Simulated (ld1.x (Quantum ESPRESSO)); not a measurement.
**Building the ultrasoft potential for Ac (PBEsol, fully relativistic).**

Input for ld1.x (Quantum ESPRESSO) 7.5:

```
&input
   title='Ac', zed=89., rel=2, dft='PBESOL', iswitch=3,
   config='[Rn] 5f0 6d1 7s1.5 7p0.5', rel_dist='average',
   nld=7, rlderiv=4.90, eminld=-4.0, emaxld=5.0, deld=0.02
 /
 &inputp
   pseudotype=3, tm=.true., lloc=-2, rcloc=2.20,
   nlcc=.true.,
   which_augfun='PSQ', rmatch_augfun=2.10,
   file_pseudopw='Ac.UPF', file_wfcaegen='ae.wfc', file_wfcncgen='nc.wfc', file_beta='beta', file_chi='chi', file_wfcusgen='us.wfc'
 /
8
7S  1  0   1.50   0.00  3.35  4.05  0.0
7S  1  0   0.00   3.50  3.35  4.05  0.0
6P  2  1   6.00   0.00  2.70  3.50  0.0
7P  3  1   0.50   0.00  2.70  3.50  0.0
6D  3  2   1.00   0.00  3.65  4.50  0.0
6D  3  2   0.00   2.50  3.65  4.50  0.0
5F  4  3   0.00   0.00  2.20  2.40  0.0
5F  4  3   0.00   2.90  2.20  2.40  0.0
 &test
   configts(1)='5f0 6p6 6d1 7s1.5 7p0.5'
 /
```

Command:

```bash
ld1.x < Ac.in > Ac.out
```

Output (shortened: banner, matrices, multipoles, cross overlaps and the repeated all-electron block are left out):

```
[... start of the log left out ...]

     Wfc 5F LC norm =  0.99983658 SC norm =  0.00016305 missing  0.00000037
      Wfc-us  7S rcutus= 4.000  Estimated cut-off energy=     7.80 Ry
      Wfc-us  7S rcutus= 4.000  Estimated cut-off energy=     3.91 Ry
      Wfc-us  6P rcutus= 3.530  Estimated cut-off energy=     7.20 Ry
      Wfc-us  6P rcutus= 3.530  Estimated cut-off energy=     7.02 Ry
      Wfc-us  7P rcutus= 3.530  Estimated cut-off energy=    13.45 Ry
      Wfc-us  7P rcutus= 3.530  Estimated cut-off energy=    13.10 Ry
      Wfc-us  6D rcutus= 4.533  Estimated cut-off energy=     5.72 Ry
      Wfc-us  6D rcutus= 4.533  Estimated cut-off energy=     5.68 Ry
      Wfc-us  6D rcutus= 4.533  Estimated cut-off energy=     8.72 Ry
      Wfc-us  6D rcutus= 4.533  Estimated cut-off energy=     8.50 Ry
      Wfc-us  5F rcutus= 2.426  Estimated cut-off energy=    26.77 Ry
      Wfc-us  5F rcutus= 2.426  Estimated cut-off energy=    26.70 Ry
      Wfc-us  5F rcutus= 2.426  Estimated cut-off energy=    25.11 Ry
      Wfc-us  5F rcutus= 2.426  Estimated cut-off energy=    24.98 Ry

      Problem with multipole 11  3: 11  3 l3=  6      0.0000186
      Problem with multipole 11  3: 12  3 l3=  6      0.0000200
      Problem with multipole 12  3: 12  3 l3=  6      0.0000204

     Q pseudized with Bessel functions
     Expected ecutrho=     135.4599 due to l1=  3   l2=  3

       Warning: n=1, l=0 expected 0 nodes, found 1
       Setting wfc to zero for this iteration
       (This warning will only be printed once per wavefunction)

       Zero norm: self consistency problem; state:  7 (l=  0, j=0.5)

 %%%%%%%%%%%%%%%%%%%%%%%%%%%%%%%%%%%%%%%%%%%%%%%%%%%%%%%%%%%%%%%%%%%%%%%%%%%%%%
     Error in routine chargeps (1):
     negative rho
 %%%%%%%%%%%%%%%%%%%%%%%%%%%%%%%%%%%%%%%%%%%%%%%%%%%%%%%%%%%%%%%%%%%%%%%%%%%%%%

     stopping ...
```

The run stopped because the pseudo-density turned negative during the self-consistent test, most likely because a state had been found with a wrong node count and its wave set to zero before.

The run took about 0.35 s on one core of a shared server CPU.
